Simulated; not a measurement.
`C[Se][SiH3]` + `N=CCO` → `C[Se]CC=N` + `O[SiH3]`  (formal exchange of groups at the Se–Si bond)

Calculated with an electronic-structure code (gas phase, PBE0-D4/def2-TZVP geometries, no zero-point term in ΔE). CCSD(T)/CBS is the MP2 limit (def2-TZVPP, def2-QZVPP) plus CCSD(T) − MP2 in def2-TZVPP, frozen cores. Functionals use def2-TZVPP. For Se outer-core shells are correlated without core-valence functions, which leaves a few kJ/mol of doubt a bond. Scalar relativity is left out up to krypton. Each species was taken in one conformer, which may not be the lowest.

```tsv
level	ΔE (kJ/mol)	difference from CCSD(T)/CBS
PBE-D4	-47.7	19.1
r2SCAN-D4	-55.8	11.0
B2PLYP	-64.3	2.5
PBE	-45.2	21.6
SCS-MP2/def2-TZVPP	-75.4	-8.6
CCSD(T)/def2-TZVPP	-68.5	-1.7
HF/def2-QZVPP	-60.2	6.6
HF/CBS(def2)	-60.3	6.5
MP2/CBS(def2)	-74.8	-8.0
CCSD/CBS(def2)	-65.9	0.9
CCSD(T)/CBS	-66.8	0
```

Largest T1 diagnostic among the species: 0.012.

The D4 term adds −3.9 kJ/mol with B3LYP and −2.2 kJ/mol with PBE0; it sums over pairs of atoms, weighted by their polarisabilities, and B3LYP, whose exchange is more repulsive, gets the larger term. In def2-TZVPP, CCSD(T) changes the Hartree–Fock value by −9.2 kJ/mol (the triples alone add −0.8 kJ/mol) and MP2 changes it by −17.3 kJ/mol.

B3LYP here is the variant with VWN-RPA as its local correlation; programs differ in this.

CCSD(T)/CBS has its own doubt, a few kJ/mol and more with outer-core shells, so smaller differences from it don't rank the levels.

Wall times of runs on species here (6 to 12 atoms): PBE-D4/def2-TZVPP single point (4 runs), 1.1 to 5.5 s each; r2SCAN-D4/def2-TZVPP single point (4 runs), 2 to 11 s each; PBE0-D4/def2-TZVP relaxation (4 runs), 6 to 36 s each; CCSD(T)/def2-TZVPP single point (4 runs), 5.5 s to 5.1 min each. They ran on 2 to 4 threads of Arm Neoverse V1 or Arm Neoverse V2 (where recorded). Some hosts were shared, and the program was a development build.
